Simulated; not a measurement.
Reactions of C$_{2}$H$_{9}$InOSi (`C[CH2][InH][O][SiH3]`).

Program: an electronic-structure code. Geometries: PBE0-D4/def2-TZVP. ΔE: electronic, gas phase. CCSD(T)/CBS adds triple-zeta CCSD(T) − MP2 to the extrapolated MP2 energy (def2 sets, frozen cores). This one scheme is used for every species. Functionals use def2-TZVPP. B3LYP here is the variant with VWN-RPA as its local correlation; programs differ in this. Elements past krypton have def2 core potentials. For Ga, Ge, In outer-core shells are correlated without core-valence functions, which leaves a few kJ/mol of doubt a bond. Scalar relativity is left out up to krypton. One conformer a species, not always the lowest.

```csv
reaction,B2PLYP (kcal/mol),B3LYP-D4 (kcal/mol)
`C[CH2][InH][O][SiH3]` + `BN[SiH2]F` → `BN([SiH3])[SiH2]F` + `C[CH2][InH][OH]`,18.4,18.3
`C[CH2][InH][O][SiH3]` + `CCCC(C)O` → `CC(C)CC(C)O` + `[CH3][InH][O][SiH3]`,-4.2,-3.8
`C[CH2][InH][O][SiH3]` + `[SH][GeH3]` → `[SiH3][S][GeH3]` + `C[CH2][InH][OH]`,12.7,12.7
`C[CH2][InH][O][SiH3]` + HCl → `C[CH2][InH][Cl]` + silanol,-17.5,-17.1
`C[CH2][InH][O][SiH3]` + propane → `C[CH2][InH][CH](C)C` + silanol,28.2,28.0
`C[CH2][InH][O][SiH3]` + H₂ → `[SiH3][O][InH2]` + ethane,-12.0,-10.8
`C[CH2][InH][O][SiH3]` + H–F → `C[CH2][InH][F]` + silanol,-5.4,-4.8
`C[CH2][InH][O][SiH3]` + `[OH][GaH][SH]` → `[SiH3][O][GaH][SH]` + `C[CH2][InH][OH]`,2.0,2.1
`C[CH2][InH][O][SiH3]` + `[OH][Al]([OH])[F]` → `[OH][Al]([F])[O][SiH3]` + `C[CH2][InH][OH]`,0.5,1.4
`C[CH2][InH][O][SiH3]` + `C#CO` → `C#COCC` + `[SiH3][O][InH2]`,8.6,8.8
```

(1) Give the CCSD(T)/CBS values in the same order. (An estimate is asked.)

Largest T1 diagnostic: 0.015, for `[SiH3][O][InH2]`.

## Answers

(1) Computed: 17.6, -4.4, 11.9, -16.2, 26.7, -8.9, -2.4, 2.6, 1.5, 11.5 kcal/mol.

Wall times of runs on species here (2 to 21 atoms): PBE0-D4/def2-TZVPP single point (25 runs), 0.05 to 12 s each on 2 to 4 threads, plus one NVIDIA H100 GPU for 4 of the runs; PBE0-D4/def2-TZVP vibrational analysis (21 runs), 0.15 s to 2.2 min each on 2 to 4 threads, plus one NVIDIA H100 GPU for 3 of the runs. They ran on various AMD EPYC, Arm Neoverse and Intel Xeon processors (where recorded). Some hosts and some GPUs were shared with other jobs. The program was a development build.
